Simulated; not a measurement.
System: C$_{2}$H$_{6}$F$_{2}$Si, net charge 0, singlet state. 
Geometry from a B3LYP-D3(BJ)/def2-TZVP optimisation:
```
Si
F 1 1.6020
F 1 1.6020 2 105.85
C 1 1.8491 2 108.73 3 -116.66
H 4 1.0915 1 110.71 2 57.40
H 4 1.0919 5 108.11 1 121.60
H 4 1.0919 5 108.11 6 116.79
C 1 1.8491 2 108.73 3 116.66
H 8 1.0915 1 110.71 2 -57.40
H 8 1.0919 9 108.11 1 -121.60
H 8 1.0919 9 108.11 10 -116.79
```

Quantity: atomisation energy (electronic, to ground-state atoms), in kcal/mol. Cores are frozen in the correlated levels unless marked. UHF or UKS for open shells. No spin-orbit coupling. Non-relativistic unless marked X2C. The coupled-cluster limit lacks core correlation, which all-electron functionals hold. CBS(X,Y): correlation extrapolated as X^-3; Hartree-Fock from the larger set. The bracket is a focal-point correction in the basis named.

```csv
level,program,atomisation energy (kcal/mol),minus last row
HF/STO-3G,unnamed code,901.3,-161.9
HF/cc-pV(T+d)Z,unnamed code,810.5,-252.7
BLYP-D4/def2-TZVPD,unnamed code + dftd4,1049.9,-13.3
revPBE-D3(BJ)/def2-TZVPD,unnamed code + dftd3,1039.7,-23.5
PBE0/def2-SVP,unnamed code,1045.5,-17.7
BHLYP-D4/def2-TZVPD,unnamed code + dftd4,1030.7,-32.5
PBE-QIDH/def2-TZVPD,unnamed code,1048.9,-14.3
MP2/STO-3G,unnamed code,988.2,-75.0
MP2/aug-cc-pV(D+d)Z,unnamed code,1011.0,-52.2
MP2/cc-pV(Q+d)Z,unnamed code,1071.3,8.1
"MP2/CBS(cc-pV(T+d)Z,cc-pV(Q+d)Z)",unnamed code,1081.5,18.3
"RI-MP2/CBS(aug-cc-pV(T+d)Z,aug-cc-pV(Q+d)Z)",unnamed code,1082.1,18.9
SCS-MP2/STO-3G,unnamed code,994.8,-68.4
CCSD/aug-cc-pV(T+d)Z,unnamed code,1029.9,-33.3
CCSD/cc-pV(Q+d)Z,unnamed code,1039.7,-23.5
CCSD(T)/cc-pV(D+d)Z,unnamed code,971.0,-92.2
CCSD(T)/aug-cc-pV(T+d)Z,unnamed code,1042.3,-20.9
CCSD(T)/cc-pwCVTZ,unnamed code,1037.5,-25.7
X2C-CCSD(T)/cc-pVTZ-DK,unnamed code,1029.3,-33.9
"RI-MP2/CBS(aug-cc-pV(T+d)Z,aug-cc-pV(Q+d)Z)+[CCSD(T)-MP2]/aug-cc-pV(T+d)Z",unnamed code,1063.5,0.3
"CCSD(T)/CBS(aug-cc-pV(T+d)Z,aug-cc-pV(Q+d)Z)",unnamed code,1063.2,0.0
```
